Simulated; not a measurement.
Values are calculated unless marked as measured or tabulated.
Pu43+, configuration [Kr] 4d10 4f5.

Level of theory: Dirac Kohn-Sham, PBE, spin-unpolarised, spherical densities, finite nucleus; open shells fill j = l - 1/2 first; Fermi nuclear charge, rms radius 5.8948 fm (a radial shooting solver on a logarithmic mesh with Libxc functionals).

Energy parts (eV):
part                       energy
total                  -776816.21
kinetic                 967579.17
electron-nucleus      -1921892.77
Hartree                 189028.44
exchange-correlation    -11531.05

Orbitals (lengths in bohr, moments of r in powers of bohr):
1s1/2: occ. 2; eigenvalue (eV) -123683.2; <r> 0.01323; <1/r> 127.3; small-component weight 1.34e-01
2s1/2: occ. 2; eigenvalue (eV) -24753.48; <r> 0.05469; <1/r> 32.35; small-component weight 3.17e-02
2p1/2: occ. 2; eigenvalue (eV) -23978.21; <r> 0.04412; <1/r> 32.35; small-component weight 3.19e-02
2p3/2: occ. 4; eigenvalue (eV) -19715.76; <r> 0.05462; <1/r> 23.37; small-component weight 2.67e-02
3s1/2: occ. 2; eigenvalue (eV) -7611.026; <r> 0.1419; <1/r> 11.80; small-component weight 1.10e-02
3p1/2: occ. 2; eigenvalue (eV) -7255.262; <r> 0.1331; <1/r> 11.72; small-component weight 1.10e-02
3p3/2: occ. 4; eigenvalue (eV) -6257.429; <r> 0.1515; <1/r> 9.349; small-component weight 9.48e-03
3d3/2: occ. 4; eigenvalue (eV) -5693.009; <r> 0.1304; <1/r> 9.238; small-component weight 9.34e-03
3d5/2: occ. 6; eigenvalue (eV) -5492.511; <r> 0.1358; <1/r> 8.771; small-component weight 8.98e-03
4s1/2: occ. 2; eigenvalue (eV) -3140.101; <r> 0.2967; <1/r> 5.312; small-component weight 4.42e-03
4p1/2: occ. 2; eigenvalue (eV) -2978.236; <r> 0.2929; <1/r> 5.221; small-component weight 4.33e-03
4p3/2: occ. 4; eigenvalue (eV) -2682.391; <r> 0.3235; <1/r> 4.416; small-component weight 3.81e-03
4d3/2: occ. 4; eigenvalue (eV) -2426.774; <r> 0.3135; <1/r> 4.276; small-component weight 3.63e-03
4d5/2: occ. 6; eigenvalue (eV) -2369.194; <r> 0.3219; <1/r> 4.116; small-component weight 3.51e-03
4f5/2: occ. 5; eigenvalue (eV) -2050.382; <r> 0.2957; <1/r> 3.920; small-component weight 3.21e-03
4f7/2: occ. 0; eigenvalue (eV) -2033.325; <r> 0.2994; <1/r> 3.861; small-component weight 3.16e-03

The highest occupied level is 4f5/2 at -2050.4 eV. For comparison, the ionisation energy in NIST's Atomic Spectra Database is 2070 eV (theoretical). In exact Kohn-Sham theory the highest level is minus the ionisation energy; the functional's error, spin-orbit coupling or QED terms that a run lacks, the filling of open shells and the uncertainty of a tabulated value can all part the two. The density falls to 0.001 e/bohr^3 at r = 0.94 bohr.

Beside tabulated values, note that spin-unpolarised runs miss the spin-polarisation part of the exchange energy of open shells.

Timing: the run behind this took 0.12 s of wall time on one thread (processor not recorded).
